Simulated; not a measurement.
Stepwise reaction of `CO[SiH](F)OC` with ammonia, as a gas-phase model of exchange steps in deposition or etching. ΔE in kJ/mol.

Computed with an electronic-structure code on PBE0-D4/def2-TZVP structures; ΔE is electronic, products minus reactants. CCSD(T)/CBS adds triple-zeta CCSD(T) − MP2 to the extrapolated MP2 energy (def2 sets, frozen cores). This one scheme is used for every species. DFT in def2-TZVPP. B3LYP here is the variant with VWN-RPA as its local correlation; programs differ in this. Each species was taken in one conformer, which may not be the lowest.

```json
{"step": "1", "reaction": "`CO[SiH](F)OC` + NH₃ → `CO[SiH](N)F` + CH₃OH", "PBE-D4": "44.4", "B3LYP-D4": "50.3", "ωB97M-V": "47.8", "CCSD(T)/CBS": "49.2"}
```

Task: Give the row of step 2, `CO[SiH](N)F` + NH₃ → `N[SiH](N)F` + CH₃OH. (Estimate.)

Result: The calculation gave: 
```tsv
step	reaction	PBE-D4	B3LYP-D4	ωB97M-V	CCSD(T)/CBS
2	`CO[SiH](N)F` + NH₃ → `N[SiH](N)F` + CH₃OH	39.8	45.3	43.7	44.0
```

Task: By hand: ΔE of the 2 steps together at CCSD(T)/CBS.

Result: (49.2) + (44.0) = 93.2 kJ/mol, or 46.6 kJ/mol a step.

In ΔE each step is lower than the one before. All are uphill at CCSD(T)/CBS. PBE-D4 differs from CCSD(T)/CBS by -4.8 to -4.2 kJ/mol a step. Isolated molecules leave out the surface, adducts and barriers. Largest T1 diagnostic: 0.011.

Wall times of runs on species here (4 to 13 atoms): PBE0-D4/def2-TZVPP single point (5 runs), 0.46 to 4.2 s each on 2 to 4 threads, plus one NVIDIA H100 GPU for one of the runs; PBE0-D4/def2-TZVP vibrational analysis (4 runs), 7.5 s to 1.8 min each on 2 to 4 threads. The processor was AMD EPYC 7R13 (where recorded). Some hosts and some GPUs were shared, so the times are rough. The program was a development build.
